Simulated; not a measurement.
Program: an electronic-structure code.

input.yaml

```yaml
crystal:
  periodic: [false, false, false]
  atoms:
    - { symbol: C, position_ang: [-1.644357, 1.153488, 0.65671] }
    - { symbol: Al, position_ang: [0.10576, 0.361088, 0.445015] }
    - { symbol: O, position_ang: [1.427125, 0.617445, 1.455888] }
    - { symbol: C, position_ang: [0.629985, -0.998861, -0.790628] }
    - { symbol: "N", position_ang: [1.898311, -1.25475, -0.976328] }
    - { symbol: Cl, position_ang: [-0.622061, -1.603405, -2.106926] }
    - { symbol: H, position_ang: [-1.645627, 2.250051, 0.819541] }
    - { symbol: H, position_ang: [-2.136487, 0.635757, 1.518939] }
    - { symbol: H, position_ang: [-2.232098, 1.027033, -0.306382] }
    - { symbol: H, position_ang: [2.209645, 0.078969, 1.067797] }
    - { symbol: H, position_ang: [2.071597, -1.804514, -1.88744] }
basis:
  gaussian: { orbitals: STO-3G }
hamiltonian:
  xc: b3lyp
  dispersion: d4
md:
  timestep: 0.5
  n_steps: 25
  ensemble: nve
  temperature: 500.0
  initial_velocities: maxwell_boltzmann
  seed: 861073
  dt: 0.5
```

Command:

```bash
$ dft run input.yaml --threads 1 --pin off --max-ram 2048MiB --backend cpu --events-out ev --progress --plain --runs-dir out
```

Problem. Does this input run?

Solution. The program refused the input.

```
Error: YAML parse error: error: line 27 column 3: unknown field `dt`, expected one of timestep, n_steps, ensemble, temperature, temperature_schedule, friction, pressure, stress_2d, fix_cell, beads, quantum_up_to, nose_hoover, initial_velocities, initial_site_velocities, seed, constraints, density_extrapolation, masses
  --> <input>:27:3
   |
25 |   initial_velocities: maxwell_boltzmann
26 |   seed: 861073
27 |   dt: 0.5
   |   ^ unknown field `dt`, expected one of timestep, n_steps, ensemble, temperature, temperature_schedule, friction, pressure, stress_2d, fix_cell, beads, quantum_up_to, nose_hoover, initial_velocities, initial_site_velocities, seed, constraints, density_extrapolation, masses
```

The B3LYP-D4/STO-3G dynamics run behind this (11 atoms in its input) lasted 0.02 s of wall time on one thread of Arm Neoverse V1. The host was shared, so the time is rough. The program was a development build.
